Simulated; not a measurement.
Breaking the Be1–I3 bond in BeBrI (SMILES [Br][Be][I]) (multiplicity 1 held, fragments rigid). Energies count from the point at 2.165 Å.
Geometry at that point (charge 0, multiplicity 1):
```xyz
3

Be     0.000     0.000    -0.503
Br     0.000     0.000    -2.459
I      0.000     0.000     1.662
```

R- and RO- levels are restricted; in cc, def2 and unpolarised 6-31G sets they are followed outwards from rest. U- levels take the lowest unrestricted solution at each point, which mixes spins at long bonds. Active spaces are followed from a long bond inwards. Curves can end on different states.

Cores are frozen in the correlated methods. Filled d and f shells under p-block atoms count as core.

Programs: an electronic-structure code (Gaussian basis) for Hartree–Fock, density functionals and correlated methods.  In def2 rows elements past Kr take small-core potentials, without spin–orbit coupling.

```tsv
level	energy at R = 6.929 Å (kcal/mol)
R-MP2/def2-SVPD	___
U-MP2/def2-SVPD	91.06
R-SCS-MP2/def2-SVPD	___
U-SCS-MP2/def2-SVPD	89.62
U-CCSD/def2-SVPD	88.12
R-CCSD(T)/def2-SVPD	53.40
U-CCSD(T)/def2-SVPD	89.33
SC-NEVPT2 on CASSCF(6,4)/def2-SVPD	91.41
FIC-MRCISD+Q on CASSCF(6,4)/def2-SVPD	88.87
```

The R-CCSD(T) value lies far below the unrestricted and multireference ones because coupled cluster on a closed-shell reference breaks down at so long a bond: it is a failure of the method, not the bond's true energy.

Question: What belongs in the gaps?

Answer: 
- R-MP2/def2-SVPD, energy at R = 6.929 Å (kcal/mol): 108.97
- R-SCS-MP2/def2-SVPD, energy at R = 6.929 Å (kcal/mol): 102.19

Doubts at one or more of the structures used: a restricted determinant that unrestricted orbitals would lower (R-MP2/def2-SVPD, R-SCS-MP2/def2-SVPD, R-CCSD(T)/def2-SVPD); a spin-contaminated determinant (U-MP2/def2-SVPD, U-SCS-MP2/def2-SVPD, U-CCSD/def2-SVPD, U-CCSD(T)/def2-SVPD); other coupled-cluster roots lie near (R-CCSD(T)/def2-SVPD); T1 above 0.05 (R-CCSD(T)/def2-SVPD); active orbitals that take no part (SC-NEVPT2 on CASSCF(6,4)/def2-SVPD, FIC-MRCISD+Q on CASSCF(6,4)/def2-SVPD).

The program is a first-principles code.
